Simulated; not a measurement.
Values are calculated unless marked as measured or tabulated.
The actinium ion Ac76+, configuration [Ne] 3s2 3p1 (the NIST ground configuration).

Code: a radial shooting solver on a logarithmic mesh with Libxc functionals. Model: non-relativistic Kohn-Sham, PBE, spin-polarised, spherical densities, point nucleus; open shells are filled with parallel spins first (spin-orbit coupling, left out, can overturn this in heavy ions); relativity is left out, which matters for an element this heavy.

Energy parts (eV):
total: -439528.59
kinetic: 439513.50
electron-nucleus: -905818.74
Hartree: 31260.34
exchange-correlation: -4483.70

Orbitals (lengths in bohr, moments of r in powers of bohr; <r^-3> diverges for s and p1/2; r(90%) holds 90 % of the orbital's charge):
orbital  occ.  eigenvalue (eV)      <r^2>  r(90%)  <r^-3>
1s up       1        -100755.1  0.0003854  0.0302       -
1s down     1        -100750.6  0.0003854  0.0302       -
2s up       1        -22766.32   0.005767   0.107       -
2s down     1        -22762.39   0.005765   0.107       -
2p up       3        -22317.88   0.004225  0.0951   26030
2p down     3        -22312.73   0.004224  0.0951   26030
3s up       1        -9616.246    0.03026   0.235       -
3s down     1        -9598.281    0.03030   0.236       -
3p up       1        -9449.056    0.02708   0.226    7080
3p down     0        -9430.946    0.02710   0.226    7080

The highest occupied level is 3p up at -9449.1 eV. The spin density at the nucleus is -7.59 e/bohr^3 (1s -13.14, 2s -3.41, 3s 8.95). Spin moment in Bohr magnetons: 1. The electron density at the nucleus is 5.087e+05 e/bohr^3. The density falls to 0.001 e/bohr^3 at r = 0.47 bohr. For comparison, the ionisation energy in NIST's Atomic Spectra Database is 10660 eV (theoretical). In exact Kohn-Sham theory the highest level is minus the ionisation energy, but local and semilocal functionals leave it too shallow, through self-interaction and a potential that decays too fast; potentials with the right tail come closer. Summed over all electrons, <r^2> = 0.1253 bohr^2, which gives a Langevin (diamagnetic) susceptibility term of -0.0992 x 10^-6 cm^3/mol.

Time and hardware: the calculation behind this took 0.07 s (wall time) on one thread (processor not recorded).
